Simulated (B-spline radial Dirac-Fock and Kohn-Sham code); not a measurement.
## Scattering functions of Th³³⁺

System: thorium as Th³³⁺ in the configuration [Kr] 4d10 4f11.

Level of theory: Dirac-Fock orbitals of the configuration average with a finite nucleus; a radial B-spline solver. f₀ is the Fourier transform of the spherical electron density, S the Waller-Hartree incoherent function, and s = sin θ/λ. The electron scattering factor follows from the Mott-Bethe formula f_e = 0.023934 Å⁻¹·(Z − f₀)/s².

```csv
s (Å⁻¹),f₀,S,f_e (Å)
0,57.000,0.000,–
0.05,56.918,0.058,316.712
0.1,56.674,0.233,79.763
0.15,56.270,0.520,35.880
0.2,55.711,0.915,20.517
0.25,55.005,1.410,13.401
0.3,54.160,1.998,9.531
0.35,53.187,2.670,7.193
0.4,52.096,3.414,5.670
0.45,50.901,4.221,4.621
0.5,49.614,5.079,3.866
0.6,46.822,6.906,2.871
0.7,43.834,8.819,2.255
0.8,40.759,10.750,1.841
0.9,37.696,12.652,1.545
1,34.731,14.493,1.323
1.1,31.929,16.254,1.149
1.2,29.340,17.929,1.008
1.4,24.902,21.031,0.795
1.6,21.472,23.849,0.641
1.8,18.930,26.438,0.525
2,17.073,28.831,0.436
2.5,14.116,33.984,0.291
3,11.992,37.963,0.207
3.5,10.049,40.958,0.156
4,8.353,43.265,0.122
5,6.085,46.639,0.080
6,4.983,49.007,0.057
```

f₀ starts at the number of electrons, 57, and has fallen to half at s ≈ 1.24 Å⁻¹. The sum of ⟨r²⟩ over the electrons is 4.447 bohr². For an ion f_e diverges as s goes to zero, because of the net charge.

Values without a named source are computed, but for edge energies of neutral atoms, which are taken from tables.
